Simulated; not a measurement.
All-electron atom: Lv in [Rn] 5f14 6d9.5 7s2 7p4 6f0.5 (fractional occupations, a model configuration).

All-electron calculation, Dirac Kohn-Sham, PBE, spin-unpolarised, spherical densities, point nucleus; open shells fill j = l - 1/2 first. Program: a radial shooting solver on a logarithmic mesh with Libxc functionals.

Energy parts (eV):
| part | energy |
|---|---|
| total | -1429010.05 |
| kinetic | 2220519.55 |
| electron-nucleus | -4128084.55 |
| Hartree | 499305.18 |
| exchange-correlation | -20750.23 |

Orbitals (lengths in bohr, moments of r in powers of bohr):
| orbital | occ. | eigenvalue (eV) | <1/r> |
|---|---|---|---|
| 1s1/2 | 2 | -213588.4 | 215.8 |
| 2s1/2 | 2 | -44246.69 | 58.53 |
| 2p1/2 | 2 | -42842.22 | 57.90 |
| 2p3/2 | 4 | -29391.72 | 29.99 |
| 3s1/2 | 2 | -11951.01 | 19.97 |
| 3p1/2 | 2 | -11344.24 | 19.71 |
| 3p3/2 | 4 | -8066.142 | 12.28 |
| 3d3/2 | 4 | -7257.062 | 12.18 |
| 3d5/2 | 6 | -6731.171 | 11.21 |
| 4s1/2 | 2 | -3484.937 | 8.351 |
| 4p1/2 | 2 | -3200.921 | 8.175 |
| 4p3/2 | 4 | -2255.442 | 5.669 |
| 4d3/2 | 4 | -1858.555 | 5.502 |
| 4d5/2 | 6 | -1714.240 | 5.152 |
| 4f5/2 | 6 | -1194.928 | 4.944 |
| 4f7/2 | 8 | -1151.974 | 4.814 |
| 5s1/2 | 2 | -946.5747 | 3.831 |
| 5p1/2 | 2 | -820.7095 | 3.693 |
| 5p3/2 | 4 | -542.9682 | 2.728 |
| 5d3/2 | 4 | -372.8943 | 2.531 |
| 5d5/2 | 6 | -335.1663 | 2.386 |
| 5f5/2 | 6 | -132.1364 | 2.044 |
| 5f7/2 | 8 | -123.6230 | 1.990 |
| 6s1/2 | 2 | -195.8671 | 1.730 |
| 6p1/2 | 2 | -148.9221 | 1.607 |
| 6p3/2 | 4 | -85.3139 | 1.198 |
| 6d3/2 | 4 | -32.7809 | 0.9635 |
| 6d5/2 | 5.5 | -27.1507 | 0.8965 |
| 6f5/2 | 0.5 | -0.2829 | 0.03994 |
| 7s1/2 | 2 | -24.8458 | 0.6811 |
| 7p1/2 | 2 | -13.6279 | 0.5678 |
| 7p3/2 | 2 | -6.5741 | 0.3950 |

The highest occupied level is 6f5/2 at -0.283 eV. The density falls to 0.001 e/bohr^3 at r = 4.66 bohr.

Empty levels of this run are not shown, since the potential may be unsettled where no density lies.

The calculation behind this needed 0.7 s on one thread (processor not recorded).
